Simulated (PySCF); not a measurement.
CH7N2Si (doublet state).
Geometry (GFN2-xTB, Å), atoms numbered from 1 in this order:
```
atom  x, y, z in Å
C1    -0.990   -1.043    0.679
Si2    0.358    0.298    0.498
N3     1.764   -0.111   -0.424
N4    -0.364    1.565   -0.449
H5    -1.856   -0.668    1.215
H6    -0.618   -1.910    1.216
H7    -1.322   -1.372   -0.304
H8     1.671   -0.146   -1.431
H9     2.347   -0.866   -0.104
H10   -1.229    1.967   -0.127
H11    0.244    2.289   -0.794
```

The hyperfine couplings belong to this conformer and change with its torsions.

The species is `C[Si](N)N` [radical].

Method used: PySCF 2.14.0, UKS B3LYP, pcH-1 on C H N Si, non-relativistic, mean-field spin-orbit, GIAO. One conformer (not necessarily the lowest) at the GFN2-xTB geometry, without solvent, vibrations or thermal averaging. The geometry wasn't refined by DFT: couplings that depend on bond lengths, twists or pyramidal angles can differ widely from those at the functional's own minimum, by a factor of two or more for some ions and for spin on atoms past the first row. The SCF solution wasn't tested for stability.

Principal values of hyperfine tensors in MHz (contact, dipolar and spin–orbit terms together), for some of the nuclei:

| atom | isotope | A1 | A2 | A3 |
| --- | --- | --- | --- | --- |
| Si2 | 29Si | -734.17 | -536.68 | -533.34 |
| C1 | 13C | 105.76 | 106.41 | 134.57 |
| N3 | 14N | 44.18 | 44.48 | 50.16 |
| H7 | 1H | 31.25 | 36.27 | 43.62 |
| H11 | 1H | -17.10 | -10.97 | 3.10 |
| H10 | 1H | -16.01 | -10.27 | 4.01 |
| H5 | 1H | -13.53 | -10.03 | 1.72 |
| H6 | 1H | -12.57 | -8.92 | 3.56 |

Question: Give the isotropic coupling of each nucleus in MHz and in mT (g = 2.0023), and the anisotropic part.

Answer: a_iso = (A1 + A2 + A3)/3, Ti = Ai − a_iso; 1 mT corresponds to 28.024 MHz. The tensors hold a spin–orbit part: the run splits a_iso into a_FC + a_SO, and T includes its anisotropic share.

```csv
atom,a_iso (MHz),a_FC,a_SO,a_iso (mT),T1,T2,T3
Si2,-601.40,-602.24,0.84,-21.460,-132.77,64.72,68.05
C1,115.58,115.58,0.00,4.124,-9.82,-9.17,18.99
N3,46.27,46.26,0.01,1.651,-2.10,-1.79,3.89
H7,37.05,37.04,0.00,1.322,-5.80,-0.77,6.57
H11,-8.32,-8.34,0.02,-0.297,-8.78,-2.65,11.42
H10,-7.42,-7.45,0.02,-0.265,-8.59,-2.84,11.43
H5,-7.28,-7.28,0.00,-0.260,-6.25,-2.75,9.00
H6,-5.97,-5.97,0.00,-0.213,-6.59,-2.95,9.54
```

Question: What spin density at the nucleus of C1 lies behind its contact coupling (g_N = 1.40482)?

Answer: a_FC = (2μ0/3) gₑ μB g_N μN ρ(0)/(2S·h) = 800.24 MHz × g_N × ρ(0)/(2S), with ρ in bohr⁻³. With a_FC = 115.58 MHz and 2S = 1, ρ(0) = 0.1028 bohr⁻³.

Question: H8 (1H, g_N = 5.58569) isn't in the table. Its spin density at the nucleus is 0.01052 bohr⁻³. What is its contact coupling?

Answer: By the same relation, a_FC = 47.0 MHz. Its full tensor has the principal values 43.33, 45.36, 52.44 MHz.

Question: Which nucleus of the table has the largest anisotropic coupling, and what is its form?

Answer: Si2: -132.8, 64.7, 68.1 MHz (the dipolar term alone has -131.9, 64.4, 67.5), nearly axial, close to the ratio +1:+1:−2, the form that spin in one p orbital centred on that nucleus gives (the nuclear moment is negative).

Question: In a single crystal, with the field along each principal axis of the tensor of N3 in turn, what first-order splitting does this nucleus give (isotropic g, quadrupole terms neglected)?

Answer: 3 lines (I = 1), spaced by |A_i|/(g × 13.996): 1.58, 1.59, 1.79 mT along the axes of A1, A2 and A3.

Time and hardware: the PySCF run behind this (11 atoms in its input) needed 22 s of wall time on one thread of Arm Neoverse V1, with a peak memory of 0.69 GiB. The host was shared with other jobs.
